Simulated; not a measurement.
## A correction line for HF/def2-TZVPP: vertical ionisation energy

The vertical ionisation energy (cation less neutral) in eV of 8 molecular compounds of Al: x at HF/def2-TZVPP, y at CCSD(T)/def2-TZVPP. Shapes, held fixed at every level: PBE0-D4/def2-TZVP. Flexible molecules stand in one conformer, not always the lowest. Programs: an electronic-structure code.

```
                                     molecule  x (eV)  y (eV)
     C2H8AlNO2 (SMILES C[N](C)[Al]([OH])[OH])    7.19    8.45
                                   AlH(NH2)Br    8.79   10.21
C3H9AlClFSi (SMILES C[Si](C)(C)[Al]([F])[Cl])    8.87    9.53
                                   GeH3(AlH2)    9.07    9.83
                                    AlH(SH)Br    9.27       ?
                                  AlH(SiH3)Cl    9.33   10.00
                                     AlH(SH)F    9.41   10.49
         C3H8AlClO (SMILES CC(C)[O][AlH][Cl])    9.42   10.62
```

Problem. Fit y = c + s·x to the known rows and predict y for AlH(SH)Br.

Solution. 
1. Means of the 7 rows: x = 8.8686, y = 9.876.
2. Σ(Δx)² = 3.6745, Σ(Δx·Δy) = 3.1576, so the slope is 3.1576/3.6745 = 0.85933.
3. Intercept: 9.876 − (0.85933) × 8.8686 = 2.255. The largest residual of the fit is 0.40.
4. AlH(SH)Br: 2.255 + 0.85933 × 9.27 = 10.22 eV.

CCSD(T)/def2-TZVPP gives 10.32 eV, so the prediction is off by -0.10 eV, within the largest residual. Uncorrected, HF/def2-TZVPP misses it by -1.05 eV, and the other rows by 1.01 on average. The line removes about 90 % of this miss. Left out in turn, the other rows are missed by 0.31 eV on average. Cations run unrestricted. Relativity is left out for Br, Ge. Outer-core shells of Br, Ge are correlated, in sets that cover them unevenly.

Run times: 8 timed runs behind this (CCSD(T)/def2-TZVPP single point; inputs of 5 to 16 atoms) took 6.5 s to 3.7 min of wall time each (median 20 s), on 2 to 4 threads of Intel Xeon 6975P-C (where recorded), plus one NVIDIA H100 GPU for 2 of the runs. Launch command of the longest: `dft run in.yaml --threads 4 --pin off --events-out ev --progress --plain --max-ram 11315MiB`. Some hosts and some GPUs were shared with other jobs. The program was a development build.
